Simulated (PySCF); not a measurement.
From one molecule to another.

First species: 2-pentyne, C5H8.
Structure used (GFN2-xTB), in Å, numbered top down from 1:
```xyz
13
C5H8 angstrom
C      2.6630    0.5058    0.2436
C      1.3111    0.0090    0.0918
C      0.1978   -0.4137   -0.0415
C     -1.1646   -0.8888   -0.2017
C     -2.1686    0.2605   -0.1064
H      3.3452   -0.0711   -0.3809
H      2.7121    1.5528   -0.0562
H      2.9805    0.4220    1.2831
H     -1.2560   -1.3808   -1.1752
H     -1.3762   -1.6316    0.5737
H     -3.1830   -0.1139   -0.2267
H     -1.9745    0.9980   -0.8820
H     -2.0912    0.7523    0.8607
```

Second species: C5H9NO2.
SMILES: `COC/C=N/C(C)=O`

Levels: B3LYP/def2-SVPD for dipole moment, HOMO energy, LUMO energy, HOMO–LUMO gap, static isotropic polarisability and electronic spatial extent ⟨r²⟩ about the centre of nuclear charge; TDDFT B3LYP/def2-SVPD for lowest singlet excitation; TDA B3LYP/def2-SVPD for lowest triplet excitation (Tamm–Dancoff); GFN2-xTB for rotational constant A and rotational constant C. Geometries: GFN2-xTB. Each structure is a single optimised conformer of the isolated species, non-relativistic unless stated. Electronic properties by PySCF.

The conformers computed, where there is a choice (atom-mapped SMILES and torsion angles):
- `[CH3:1][O:2][CH2:3]/[CH:4]=[N:5]/[C:6]([CH3:7])=[O:8]`: C1–O2–C3–C4 72°, O2–C3–C4–N5 -145°, C4–N5–C6–C7 -109°

Values for the first species:

```
Dipole moment                                                     : 0.07 D
HOMO energy                                                       : -6.91 eV
LUMO energy                                                       : 0.41 eV
HOMO–LUMO gap                                                     : 7.32 eV
Lowest singlet excitation                                         : 6.35 eV
Lowest triplet excitation (Tamm–Dancoff)                          : 5.54 eV
Static isotropic polarisability                                   : 61.9 au
Electronic spatial extent ⟨r²⟩ about the centre of nuclear charge : 641 bohr²
Rotational constant A                                             : 20.231 GHz
Rotational constant C                                             : 1.998 GHz
```

Problem. Estimate the same properties for the second species, and the change in each.

Solution. 
```tsv
property	first	second	second less first
dipole moment	0.07 D	3.82 D	+3.75 D
HOMO energy	-6.91 eV	-7.13 eV	-0.22 eV
LUMO energy	0.41 eV	-1.46 eV	-1.87 eV
HOMO–LUMO gap	7.32 eV	5.67 eV	-1.65 eV
lowest singlet excitation	6.35 eV	4.32 eV	-2.03 eV
lowest triplet excitation (Tamm–Dancoff)	5.54 eV	3.89 eV	-1.65 eV
static isotropic polarisability	61.9 au	79.6 au	+17.7 au
electronic spatial extent ⟨r²⟩ about the centre of nuclear charge	641 bohr²	1429 bohr²	+788 bohr²
rotational constant A	20.231 GHz	5.020 GHz	-15.211 GHz
rotational constant C	1.998 GHz	0.789 GHz	-1.209 GHz
```

On the first: No computed singlet falls in the visible range (750 to 380 nm, 1.65 to 3.26 eV); S1 lies 3.09 eV above its blue end. S1 lies 0.97 eV below the HOMO–LUMO gap.

On the second: In wavenumbers S1 is 34900 cm⁻¹ (1 eV = 8065.54 cm⁻¹). A dipole of 3.82 D is allowed in C1, and pure rotational transitions are dipole-allowed.

Of two timed runs behind this (TDDFT B3LYP/def2-SVPD; inputs of 13 to 17 atoms), the shorter took 17 s of wall time and the longer 65 s, on one thread of Arm Neoverse V1 (where recorded). Some hosts were shared with other jobs, which can slow a run.
